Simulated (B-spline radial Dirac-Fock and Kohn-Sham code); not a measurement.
**Magnetic form factor of the 4d shell of Th⁵³⁺**

System: thorium as Th⁵³⁺ in the configuration [Kr] 4d1.

The run's input, task.json:

```json
{"items": [{
  "Z": 90,
  "q": 53,
  "cfg": [[1, 0, 2], [2, 0, 2], [2, 1, 6], [3, 0, 2], [3, 1, 6], [3, 2, 10], [4, 0, 2], [4, 1, 6], [4, 2, 1]],
  "A": 232,
  "rrms": 5.7848,
  "do": ["scatter"],
  "s": [0.0, 0.05, 0.1, 0.15, 0.2, 0.25, 0.3, 0.35, 0.4, 0.45, 0.5, 0.6, 0.7, 0.8, 0.9, 1.0, 1.1, 1.2, 1.4, 1.6, 1.8, 2.0, 2.5, 3.0, 3.5, 4.0, 5.0, 6.0],
  "pz": [0, 0.1, 0.13, 0.18, 0.24, 0.32, 0.43, 0.58, 0.77, 1.0, 1.4, 1.9, 2.5, 3.3, 4.5, 6.0, 8.0, 11.0, 14.0, 19.0, 26.0],
  "hv_scatter": [1000, 2000, 5000, 8047.8, 17479.3, 30000, 200000, 1000000]
}]}
```

Command: `python xray_run.py task.json out`

Method: Dirac-Fock densities. Computed with a radial atomic solver. ⟨j_K⟩ is the integral of the 4d radial density with the spherical Bessel function j_K(4πsr), s = sin θ/λ.

```tsv
s (Å⁻¹)	⟨j0⟩	⟨j2⟩	⟨j4⟩
0	1.0000	0.0000	0.0000
0.05	0.9979	0.0008	0.0000
0.1	0.9918	0.0033	0.0000
0.15	0.9816	0.0073	0.0000
0.2	0.9675	0.0129	0.0001
0.25	0.9496	0.0200	0.0001
0.3	0.9281	0.0283	0.0003
0.35	0.9033	0.0379	0.0005
0.4	0.8754	0.0486	0.0009
0.45	0.8446	0.0602	0.0014
0.5	0.8114	0.0725	0.0021
0.6	0.7386	0.0987	0.0042
0.7	0.6599	0.1257	0.0074
0.8	0.5780	0.1520	0.0118
0.9	0.4957	0.1764	0.0176
1	0.4154	0.1975	0.0248
1.1	0.3393	0.2146	0.0333
1.2	0.2692	0.2270	0.0429
1.4	0.1519	0.2364	0.0644
1.6	0.0688	0.2262	0.0865
```

Radial moments of the shell: ⟨r²⟩ = 0.1119, ⟨r⁴⟩ = 0.01819, ⟨r⁶⟩ = 0.003848 in powers of bohr.
